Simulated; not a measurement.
Trial structure: TiF2Cl2, start shape: square pyramidal with the centre at the apex.

```xyz
5

Ti    -0.0857    -0.0857     0.8507
Cl     2.4089    -0.0857    -0.3126
Cl    -0.0857     2.4089    -0.3126
F     -2.1518    -0.0857    -0.1128
F     -0.0857    -2.1518    -0.1128
```
Charge 0, spin multiplicity 1.

Question: Describe the outcome of relaxing it with B3LYP (VWN5)/def2-TZVP, restricted.

Answer: After 10 energy evaluations the energy has fallen by 149.8 kcal/mol and the intended bonds are there, in a shape that is square planar, trans Cl/F, Cl/F. The end point (C2v): first-order saddle, 168i cm⁻¹. The lowest imaginary mode moves mainly F4, F5. The symmetry of the start probably held the run here.
Followed downhill from there, the structure relaxes by a further 55.9 kcal/mol and now the bonds are those of the previous point, in a shape that is tetrahedral (now against before: Cl–Ti 2.19 against 2.25 Å; sorted bond angles differing by up to 69°). The end point (C2v): minimum.

Final geometry:
```xyz
5

Ti    -0.0670    -0.0670     0.0080
Cl     1.8282    -0.3121    -1.0541
Cl    -0.1982     1.9420     0.8601
F     -1.3917    -0.3136    -1.1042
F     -0.1712    -1.2492     1.2902
```

Bonds are judged by distance (1.2 times the sum of covalent radii, 1.32 for bridging hydrogen, 1.5 where pieces are held stiffly; atoms across a flat four-ring of two O, N, S or halogen bridges, and doubly bridged s-block atoms, are not joined).
